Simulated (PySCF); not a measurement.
Substituent chemical shifts

Parent skeleton `[CH2:1]1[CH2:2][S:3][GeH2:4][S:5]1`; one hydrogen on atom 1 is replaced by X. Hydrogens on one atom are averaged.

Single conformer, in vacuum, relativity neglected, rapidly exchanging positions averaged. PBE0-D3(BJ)/def2-SVP structure; shielding tensors at PBE0/pcSseg-1 (GIAO); PySCF.

δ = σ(ref) − σ, references computed at the same level: ¹³C (184.41 ppm) and ¹H (31.27 ppm) against TMS; ³³S (495.66 ppm) against CS2; ⁷³Ge (1330.28 ppm) against GeMe4.

Parent (X = H): C1 41.8, C2 41.8, S3 -127.4, Ge4 11.3, S5 -127.4, H(C1) 2.67, H(C2) 2.67, H(Ge4) 5.63 ppm. Effects are Δδ = δ(X) − δ(H), positive for deshielding.

(1) Give Δδ (ppm) for X = iPr, OCOCH3, OC2H5, BF2.

(2) Which position responds most, and to which substituents?

Results:

(1) 
```
     X                        SMILES     C1    C2     S3    Ge4     S5  H(C1)  H(C2)  H(Ge4)
   iPr    CC(C)[C@@H]1C[S][GeH2][S]1  +22.4  +6.0   +3.1   +6.7   -0.3  +0.68  +0.32   +0.03
OCOCH3  CC(=O)O[C@@H]1C[S][GeH2][S]1  +43.8  +5.3  -44.5   +5.5  +66.2  +3.38  +0.37   +0.11
 OC2H5      CCO[C@@H]1C[S][GeH2][S]1  +58.8  +1.7  -45.9   -6.3  +18.6  +2.06  +0.07   +0.07
   BF2     FB(F)[C@H]1C[S][GeH2][S]1   -4.5  +1.5  +22.8  +11.6  +26.6  -0.57  +0.04   +0.11
```

(2) S3: from -45.9 ppm with OC2H5 to +22.8 ppm with BF2.

Time and hardware: 5 timed runs behind this (PBE0/pcSseg-1 NMR shielding; inputs of 11 to 20 atoms) took 20 s to 2.1 min of wall time each (median 67 s), on one thread of various Arm Neoverse and Intel Xeon processors (where recorded). Some hosts were shared with other jobs, which can slow a run.
